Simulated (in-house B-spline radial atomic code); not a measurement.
A calculation on Rn25+: its settings, and results tabulated from the run. Method: scalar-relativistic (X2C) LDA PW92, spin-polarised, spherical fractional occupations, Fermi nucleus of rms radius 5.6915 fm. Calculated with a B-spline radial code for spherical atoms.

Command:
```bash
python run_scf.py task.json out
```
Settings (nuclear radius in fm, mass in u):
```
Z                86
configuration    [Kr] 4d10 4f14 5s1
hamiltonian      x2c
method           lda,pw
spin_polarised   True
nucleus          fermi
rms_radius       5.6915
atomic_mass      222.01758
speed_of_light   137.035999084
```

Output (hartree, bohr):
```
 radial grid: 61 intervals, B-splines of order 8, outer radius 5.642 bohr

 iter        energy (Eh)    residual
    1      -23110.324331    5.59e+00
    2      -23228.956671    3.05e+00
    3      -23283.898457    7.44e-01
    4      -23287.699193    1.68e-01
    5      -23287.813901    9.76e-02
    6      -23287.880748    7.92e-03
    7      -23287.880980    2.15e-04
    8      -23287.880980    3.06e-06
    9      -23287.880980    8.04e-08

 total energy                    -23287.88098
 kinetic                           27646.6531
 electron-nucleus                 -57904.9091
 Hartree                            7361.6020
 exchange-correlation               -391.2270

 orbital      occ     eigenvalue          <r>       <r^2>       <1/r>       r_max
 1s up      1.000     -3629.3011    0.0141565 0.000286281     123.726    0.008095
 1s down    1.000     -3629.2806    0.0141565 0.000286283     123.726    0.008095
 2s up      1.000      -680.6567    0.0623315  0.00467154     29.3494     0.05325
 2s down    1.000      -680.6471    0.0623317  0.00467156     29.3492     0.05325
 2p up      3.000      -584.8472    0.0572408  0.00402807     22.6512     0.04412
 2p down    3.000      -584.8387    0.0572409  0.00402808     22.6512     0.04412
 3s up      1.000      -184.6958     0.162492   0.0303601      10.463      0.1509
 3s down    1.000      -184.6871     0.162491   0.0303599      10.463      0.1509
 3p up      3.000      -157.4245     0.164729   0.0315904     8.71085      0.1514
 3p down    3.000      -157.4160     0.164728   0.0315899     8.71086      0.1514
 3d up      5.000      -129.7126     0.150212   0.0263949     7.97583      0.1235
 3d down    5.000      -129.7043     0.150211   0.0263944     7.97587      0.1235
 4s up      1.000       -61.4012     0.354416    0.141846     4.41762       0.337
 4s down    1.000       -61.3858     0.354334     0.14177     4.41847       0.337
 4p up      3.000       -52.3235     0.376635    0.161104     3.78349      0.3554
 4p down    3.000       -52.3052     0.376468    0.160943     3.78499      0.3554
 4d up      5.000       -41.9177     0.391558    0.176227     3.38489      0.3597
 4d down    5.000       -41.8954     0.391236    0.175907     3.38729      0.3596
 4f up      7.000       -30.7914     0.389153    0.176516     3.04913      0.3148
 4f down    7.000       -30.7664     0.388525    0.175867     3.05267      0.3147
 5s up      1.000       -28.2602     0.696953    0.540643     2.09782      0.6839

 Slater integrals (Eh)
   F0(4f up,4f up)               2.329955
   F2(4f up,4f up)               1.200969
   F4(4f up,4f up)               0.775195
   F6(4f up,4f up)               0.564354
   F0(4f up,4f down)             2.331740
   F2(4f up,4f down)             1.202243
   F4(4f up,4f down)             0.776108
   F6(4f up,4f down)             0.565048
   F0(4f up,5s up)               1.535755
   G3(4f up,5s up)               0.188244
   F0(4f down,4f down)           2.333529
   F2(4f down,4f down)           1.203520
   F4(4f down,4f down)           0.777024
   F6(4f down,4f down)           0.565745
   F0(4f down,5s up)             1.536253
   F0(5s up,5s up)               1.285128
```

Time taken, with all properties: 0.33 s on 1 thread of Arm Neoverse V1, with other jobs on the host.

One-electron X2C: radii and densities carry no picture-change correction, so inner-shell <1/r> comes out high (for 1s by about 2 % at Z = 33, 5 % at 54, 10 % at 75, 30 % at 118) and <r> low.
